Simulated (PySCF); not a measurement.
## Computed structure and properties of Ac(OH)3

System: Ac(OH)3 (singlet); start: template (C3v). Method: PySCF 2.14.0, RKS PBE0, Ac Stuttgart RSC 1997 with ECP60, O def2-SVP, H def2-SVP; non-relativistic Hamiltonian with scalar-relativistic core potentials where named; density fitting; no spin-orbit coupling.

Input of the relaxation:

```python
mol = gto.M(atom='''
Ac    -0.00000    -0.00000    -0.00381
O      2.29681    -0.00001    -0.00381
H      3.19679    -0.00001     0.34619
O     -1.14840     1.98910    -0.00381
H     -1.59839     2.76851     0.34619
O     -1.14841    -1.98909    -0.00381
H     -1.59840    -2.76850     0.34619''',
    basis={'Ac': 'Stuttgart RSC 1997', 'O': 'def2-SVP', 'H': 'def2-SVP'},
    ecp={'Ac': 'Stuttgart RSC 1997'},
    charge=0, spin=0)
mf = dft.RKS(mol, xc='PBE0')
mf.grids.atom_grid = (50, 194)  # f atoms: unpruned, at least (60, 302)
mf = mf.density_fit()  # fitting sets: Ac AutoAux, O def2-universal-JKFIT, H def2-universal-JKFIT
mf.conv_tol = 1e-08; mf.max_cycle = 55
mf.kernel(dm0)  # dm0: converged density of the start geometry
# quasi-Newton relaxation in Cartesian coordinates to a largest gradient under 0.00045 Eh/bohr, steps kept in the point group
```

Run from Python with OMP_NUM_THREADS=4; the lines above give its settings. Where DIIS fails, smearing, a level shift and second-order steps follow.
It took 66 s on 4 threads of Arm Neoverse V1, with other jobs on the host, from the converged density of the start.

Course of the relaxation:

```tsv
step	energy above end (eV)	largest force component within the symmetry (eV/Å)
0	0.2581	0.611
1	0.1447	0.543
2	0.0524	0.372
3	0.0312	0.602
4	0.0091	0.132
5	0.0055	0.019
6	0.0044	0.055
7	0.0037	0.059
8	0.0007	0.095
9	0.0002	0.031
10	0.0000	0.014
11	0.0000	0.005
```

Relaxed geometry (C3v):

```xyz
7

Ac    0.0000    0.0000   -0.5513
O     2.1397    0.0000    0.0596
H     3.0076    0.0000    0.4653
O    -1.0698    1.8530    0.0596
H    -1.5038    2.6047    0.4653
O    -1.0698   -1.8530    0.0596
H    -1.5038   -2.6047    0.4653
```

```tsv
contact	Å
Ac1–O2 (OH)	2.225
Ac1–O4 (OH)	2.225
Ac1–O6 (OH)	2.225
```

On the finer grid (75, 302):

The HOMO is -7.53 eV, the LUMO is -1.28 eV and the dipole about the centre of mass is 2.45 D. The set of Mulliken populations of Ac1 outside the core potential is s 4.13, p 12.14, d 11.19, f 0.50. The D3(BJ) dispersion energy (not in the energies) is -0.091 eV.

| atom | Mulliken (e) | Löwdin (e) | spin (e) |
| --- | --- | --- | --- |
| Ac1 | 1.03 | 0.49 | 0.00 |
| O2 | -0.53 | -0.25 | 0.00 |
| H3 | 0.18 | 0.08 | 0.00 |
| O4 | -0.53 | -0.25 | 0.00 |
| H5 | 0.18 | 0.08 | 0.00 |
| O6 | -0.53 | -0.25 | 0.00 |
| H7 | 0.18 | 0.08 | 0.00 |

On the grid (50, 194), as all that follows. Harmonic modes: a minimum; lowest 73 cm⁻¹ (negative: unstable), highest 3982 cm⁻¹, zero-point energy 1.014 eV.

Taking off one OH (charge -1, singlet; the rest: singlet) in vacuum, both parts rigid, costs 10.56 eV; the small basis without counterpoise inflates it. Most of it is the attraction of opposite charges; other ways to part are cheaper, and one spin state was tried for the rest.

Rigid scan of OH along the line from its metal:

```tsv
distance to O2 (Å)	energy (eV)
1.93	1.144
2.03	0.440
2.13	0.096
2.23	0.000
2.33	0.075
2.43	0.261
2.63	0.814
2.93	1.778
3.33	2.959
3.83	4.106
```

One start shape was tried, so this needn't be the lowest isomer.
